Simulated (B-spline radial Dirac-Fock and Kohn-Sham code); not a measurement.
**Binding energies of Pa⁵⁴⁺**

System: the Pa⁵⁴⁺ ion, configuration [Kr] 4d1; nuclear rms radius 5.6995 fm (A = 231).

Input of the calculation (task.json; shells as n, l, electrons):

```json
{"items": [{
  "Z": 91,
  "q": 54,
  "cfg": [[1, 0, 2], [2, 0, 2], [2, 1, 6], [3, 0, 2], [3, 1, 6], [3, 2, 10], [4, 0, 2], [4, 1, 6], [4, 2, 1]],
  "A": 231,
  "rrms": 5.6995,
  "do": ["binding"]
}]}
```

Launch: `python xray_run.py task.json out`

These are calculated numbers from an atomic code on a B-spline grid; the model is multi-electron Dirac-Fock with separately optimised hole states, Breit and Lamb-shift corrections added in first order. Correlation and solid-state effects are left out. Energies are counted from the vacuum level.

All terms are in eV, carry their sign (relaxation lowers the binding energy) and add up to the binding energy; ⟨r⟩ is the mean radius of the orbital in the initial state.

| subshell | −ε (Koopmans) | relaxation | Breit | self-energy | vacuum polarisation | binding energy | ⟨r⟩ (bohr) |
| --- | --- | --- | --- | --- | --- | --- | --- |
| K (1s) | 116361.6 | -65.60 | -465.24 | -326.53 | 80.28 | 115584.5 | 0.014 |
| L1 (2s) | 24216.9 | -25.94 | -58.70 | -53.06 | 12.54 | 24091.7 | 0.057 |
| L2 (2p1/2) | 23426.2 | -31.22 | -95.27 | -4.36 | 1.39 | 23296.8 | 0.047 |
| L3 (2p3/2) | 19791.0 | -25.86 | -51.92 | -4.85 | -0.38 | 19708.0 | 0.057 |
| M1 (3s) | 8254.5 | -6.15 | -12.78 | -12.84 | 3.01 | 8225.7 | 0.147 |
| M2 (3p1/2) | 7905.0 | -7.11 | -20.60 | -1.39 | 0.37 | 7876.2 | 0.139 |
| M3 (3p3/2) | 7032.8 | -5.65 | -10.87 | -1.35 | -0.12 | 7014.8 | 0.155 |
| M4 (3d3/2) | 6491.4 | -7.65 | -9.40 | 0.81 | -0.14 | 6475.0 | 0.134 |
| M5 (3d5/2) | 6313.5 | -7.04 | -6.43 | 0.35 | -0.13 | 6300.2 | 0.139 |
| N1 (4s) | 3874.0 | -0.84 | -4.18 | -4.19 | 0.99 | 3865.8 | 0.297 |
| N2 (4p1/2) | 3707.2 | -0.97 | -6.56 | -0.44 | 0.13 | 3699.3 | 0.293 |
| N3 (4p3/2) | 3420.2 | -0.77 | -3.43 | -0.45 | -0.04 | 3415.5 | 0.317 |
| N4,5 (4d) | 3161.0 | -0.85 | -2.17 | 0.16 | -0.04 | 3158.1 | 0.311 |

For the deepest level, K (1s), the Breit terms make up -0.403 % of the binding energy, QED -0.213 % and orbital relaxation -0.057 %.

Going to the tabulated ground configuration of the next ion removes an electron from N4,5 (4d), computed at 3158.1 eV. NIST lists 3193 ± 5 eV as the ionisation energy of this species (theoretical), +34.95 eV from the computed value. Where a p, d or f shell is open in either ion the computed value averages over both j values and all terms, while the table refers to the lowest levels; that difference holds spin-orbit splitting (largest in heavy or highly charged ions), term energies where several electrons share open shells, and correlation, and it can reach 10 % or more.
